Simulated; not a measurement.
The numbers below are computed, except where a source is named.
All-electron atom: Np+ in [Rn] 5f4 7s1 7p1 (not the ground configuration). Code: a radial shooting solver on a logarithmic mesh with Libxc functionals. Model: Dirac Kohn-Sham, PBE, spin-unpolarised, spherical densities, finite nucleus; open shells fill j = l - 1/2 first; Fermi nuclear charge, rms radius 5.7436 fm.

X-ray form factor f0, the Fourier transform of the density (f0(0) = 92):

sin(theta)/lambda (1/angstrom),f0 (electrons)
0.05,90.476
0.1,86.860
0.15,82.544
0.2,78.103
0.25,73.712
0.3,69.517
0.4,62.096
0.5,55.969
0.6,50.792
0.8,42.391
1,35.955
1.25,29.744
1.5,24.813
2,18.032

Timing: the calculation behind this took 0.19 s on one thread (processor not recorded).
